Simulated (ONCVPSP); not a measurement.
Pseudopotential generation for actinium (Ac): ONCV, PBE, scalar-relativistic.

ONCVPSP 4.0.1 input, shortened (lines: element, Z, core and valence counts, functional; n l f; lmax; l rc ep ncon nbas qcut; lloc lpopt rc5 dvloc0; l nproj debl; icmod fcfact rcfact), PBE, scalar-relativistic:

```
  Ac 89.00   13    4        4      upf
    1    0    2.00
    2    0    2.00
    2    1    6.00
    3    0    2.00
    3    1    6.00
    3    2   10.00
    4    0    2.00
    4    1    6.00
    4    2   10.00
    4    3   14.00
    5    0    2.00
    5    1    6.00
    5    2   10.00
    6    0    2.00
    6    1    6.00
    6    2    1.00
    7    0    1.00
    3
    0    3.10    0.00    4    8    4.60
    1    3.30    0.00    4    9    4.40
    2    4.00    0.00    4    8    4.20
    3    3.85    0.17    3    5    2.50
    4    5    2.40    6.00
    0    2    1.70
    1    2    1.70
    2    1    1.30
    3    2    2.80
    2    0.60    1.00
```

All-electron outer shells of the reference configuration (PBE, scalar-relativistic, ld1.x):

| shell | level (eV) | outermost node (bohr) | outermost maximum (bohr) |
| --- | --- | --- | --- |
| 6s | -46.37 | 0.84 | 1.45 |
| 6p | -25.87 | 0.95 | 1.75 |
| 7s | -8.67 | 1.89 | 3.57 |
| 6d | -7.45 | 1.17 | 2.55 |

(1) Does the generator finish with these settings?

## Answers

(1) No. ONCVPSP 4.0.1 stopped with "test_data: must have ncon+3 <= nbas <= ncon+5, l= 3": the input breaks a rule of the program on the basis size: nbas must lie between ncon + 3 and ncon + 5.

Time and hardware: the ONCVPSP run behind this lasted 0.01 s of wall time on one thread (processor not recorded).
